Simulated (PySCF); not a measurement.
Polarisability and C₆ of Np³⁺ (neptunium, charge +3)

[Rn] 5f4, one real determinant. Calculation: PySCF 2.14, in ANO-RCC-VTZP; the spin-free X2C one-electron Hamiltonian (Gaussian nucleus). Coupled (time-dependent) response in atomic units; α is the mean over directions. The basis has no added diffuse functions, which lowers α and C₆.

```csv
method,mean α (bohr³),"α xx, yy, zz",C₆ (like pair),S(−4)
UHF,10.26,"10.34, 10.34, 10.11",70.64,69.43
```

S(−4) is the Cauchy moment in α(ω) = α(0) + S(−4) ω² + …

Spin-orbit coupling is absent.

α(iu) at UHF:

```json
{"u (hartree)": "0", "α(iu) (bohr³)": "10.26"}
{"u (hartree)": "0.0500", "α(iu) (bohr³)": "10.10"}
{"u (hartree)": "0.100", "α(iu) (bohr³)": "9.696"}
{"u (hartree)": "0.200", "α(iu) (bohr³)": "8.765"}
{"u (hartree)": "0.300", "α(iu) (bohr³)": "8.020"}
{"u (hartree)": "0.500", "α(iu) (bohr³)": "6.913"}
{"u (hartree)": "0.750", "α(iu) (bohr³)": "5.781"}
{"u (hartree)": "1.00", "α(iu) (bohr³)": "4.821"}
{"u (hartree)": "1.50", "α(iu) (bohr³)": "3.408"}
{"u (hartree)": "2.00", "α(iu) (bohr³)": "2.510"}
{"u (hartree)": "3.00", "α(iu) (bohr³)": "1.528"}
{"u (hartree)": "5.00", "α(iu) (bohr³)": "0.7490"}
```

For an ion, C₆ is the dispersion term alone; charge-induced terms of lower order in 1/R come first.

The components differ because the open shell of this determinant is not spherical; for a pure term their mean is the scalar polarisability.

⟨L²⟩ = 34.05 against 42 for a pure I term, so this real determinant mixes terms. Spin-orbit coupling, absent here, splits the open shell strongly.

The PySCF run behind this took 59 s (wall time) on one thread of Arm Neoverse N1. The host was shared with other jobs, which can slow a run. Work shared with other runs, such as the integrals, isn't counted.
